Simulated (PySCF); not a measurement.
## Calibrating a computed adiabatic ionisation energy

Energies: ωB97X-D3(BJ)/ma-def2-TZVP (PySCF, density fitting, integration grid level 2) on PBE0-D3(BJ)/def2-SVP structures. ωB97X-D3(BJ) is ωB97X-V with D3(BJ) in place of VV10. Zero-point energies come from unscaled PBE0-D3(BJ)/def2-SVP harmonic frequencies.

| molecule | computed / eV | measured / eV |
| --- | --- | --- |
| chlorobenzene, `Clc1ccccc1` (C6H5Cl) | 8.95 | 9.07 |
| 1-chloro-2,5-difluorobenzene, `Fc1ccc(F)c(Cl)c1` (C6H3ClF2) | 9.06 | 9.19 |
| fluorochloroethylene, `C=C(F)Cl` (C2H2ClF) | 9.84 | ? |
| `CCCCl` (C3H7Cl) | 10.77 | 10.80 |
| methyl chloride, `CCl` (CH3Cl) | 11.21 | 11.26 |
| chloroform, `ClC(Cl)Cl` (CHCl3) | 11.49 | 11.37 |

Task: Fit a straight line to the complete rows and predict the measured value of fluorochloroethylene, `C=C(F)Cl` (C2H2ClF).

Result: measured = 0.759 + 0.9304·computed (5 points, rms 0.05 eV, correlation 0.999). At 9.84 this gives 9.91 eV; the measured value is 9.97 eV, so the fit is off by 0.06.

Measured values: NIST Chemistry WebBook, evaluated or the median of agreeing entries.

(fluorochloroethylene) Structures, frequencies and single points took 2.1 min of wall time on 1 thread of Arm Neoverse V1 (shared host), launched as `OMP_NUM_THREADS=1 python redox_run.py task.json out`.
